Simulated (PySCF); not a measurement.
Intended: C3H8N, doublet, at a GFN2-xTB geometry, MP2/STO-3G (PySCF).

The PySCF input:
```python
from pyscf import gto, scf, mp

mol = gto.Mole()
mol.atom = '''
    C     1.838378    0.507686    0.145237
    N     0.470152    0.430494    0.367500
    C    -0.351183   -0.324369   -0.548644
    C    -1.737169   -0.545382    0.044242
    H     2.310593   -0.390535   -0.207466
    H     2.387025    1.144895    0.812663
    H     0.054203    1.310435    0.645959
    H    -0.444851    0.178866   -1.525646
    H     0.142965   -1.285158   -0.716877
    H    -1.658030   -1.048781    1.004448
    H    -2.338236   -1.156372   -0.623640
    H    -2.244886    0.405585    0.193051
'''
mol.basis = 'sto-3g'
mol.charge = 0
mol.spin = 1
mol.verbose = 4
mol.build()

mf = scf.UHF(mol)
mf.max_cycle = 2
mf.kernel()

pt = mp.MP2(mf)
pt.kernel()
print('E(MP2) = %.10f' % pt.e_tot)
mf.analyze()
```

The end of what the program printed (population analysis only):

```
 ** Mulliken pop alpha/beta on meta-lowdin orthogonal AOs **
 ** Mulliken pop       alpha | beta **
pop of  0 C 1s        0.99990 | 0.99993
pop of  0 C 2s        0.57258 | 0.50987
pop of  0 C 2px       0.42716 | 0.42310
pop of  0 C 2py       0.63517 | 0.40484
pop of  0 C 2pz       0.80902 | 0.29135
pop of  1 N 1s        0.99993 | 0.99993
pop of  1 N 2s        0.65998 | 0.64494
pop of  1 N 2px       0.55937 | 0.55931
pop of  1 N 2py       0.65917 | 0.60284
pop of  1 N 2pz       0.80993 | 0.68280
pop of  2 C 1s        0.99991 | 0.99991
pop of  2 C 2s        0.52089 | 0.52116
pop of  2 C 2px       0.48424 | 0.48456
pop of  2 C 2py       0.50297 | 0.50289
pop of  2 C 2pz       0.48073 | 0.48440
pop of  3 C 1s        0.99989 | 0.99989
pop of  3 C 2s        0.51527 | 0.51511
pop of  3 C 2px       0.49770 | 0.49731
pop of  3 C 2py       0.51959 | 0.51953
pop of  3 C 2pz       0.51830 | 0.51827
pop of  4 H 1s        0.48900 | 0.49932
pop of  5 H 1s        0.48855 | 0.49920
pop of  6 H 1s        0.43556 | 0.43638
pop of  7 H 1s        0.49251 | 0.48112
pop of  8 H 1s        0.47877 | 0.47767
pop of  9 H 1s        0.47962 | 0.47976
pop of  10 H 1s        0.48066 | 0.48093
pop of  11 H 1s        0.48363 | 0.48369
In total            17.00000 | 16.00000
 ** Mulliken atomic charges   ( Nelec_alpha | Nelec_beta ) **
charge of  0C =     -0.07292  (     3.44384      2.62908 )
charge of  1N =     -0.17821  (     3.68838      3.48983 )
charge of  2C =      0.01835  (     2.98874      2.99291 )
charge of  3C =     -0.10085  (     3.05075      3.05011 )
charge of  4H =      0.01168  (     0.48900      0.49932 )
charge of  5H =      0.01225  (     0.48855      0.49920 )
charge of  6H =      0.12806  (     0.43556      0.43638 )
charge of  7H =      0.02637  (     0.49251      0.48112 )
charge of  8H =      0.04356  (     0.47877      0.47767 )
charge of  9H =      0.04063  (     0.47962      0.47976 )
charge of  10H =      0.03842  (     0.48066      0.48093 )
charge of  11H =      0.03268  (     0.48363      0.48369 )
Dipole moment(X, Y, Z, Debye): -1.08284,  0.25315, -0.29737
```

Question: Find the mistake and give the fix.

Answer: The correlated step ran on an unconverged SCF. `mf.max_cycle = 2` stops the SCF after two cycles, short of convergence (it needs 12), and the script carries on regardless. Mend: converge the SCF first.
```diff
 mf = scf.UHF(mol)
-mf.max_cycle = 2
 mf.kernel()
```
The mended run converges to -170.74002 Eh.
